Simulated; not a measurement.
Removal energies from the seaborgium ion Sg11+, [Hg] 5f12 6p3, by Delta-SCF beside the eigenvalue of the level emptied. Method: scalar-relativistic Kohn-Sham, PBEsol, spin-polarised, spherical densities, finite nucleus; Fermi nuclear charge, rms radius of each element as measured or else 0.836 A^(1/3) + 0.57 fm; computed with a radial shooting solver on a logarithmic mesh with Libxc functionals. Open shells are filled with parallel spins first.

| removed from | final configuration | Delta-SCF (eV) | -eigenvalue (eV) |
|---|---|---|---|
| 6p | [Hg] 5f12 6p2 | 209.16 | 200.31 |
| 5f | [Hg] 5f11 6p3 | 214.15 | 201.77 |
| 6s | [Xe] 4f14 5d10 5f12 6s1 6p3 | 265.33 | 255.40 |
| 5d | [Xe] 4f14 5d9 5f12 6s2 6p3 | 383.58 | 370.04 |

Run times: 5 timed runs behind this took 0.42 to 0.44 s of wall time each (median 0.44 s), on one thread (processor not recorded).
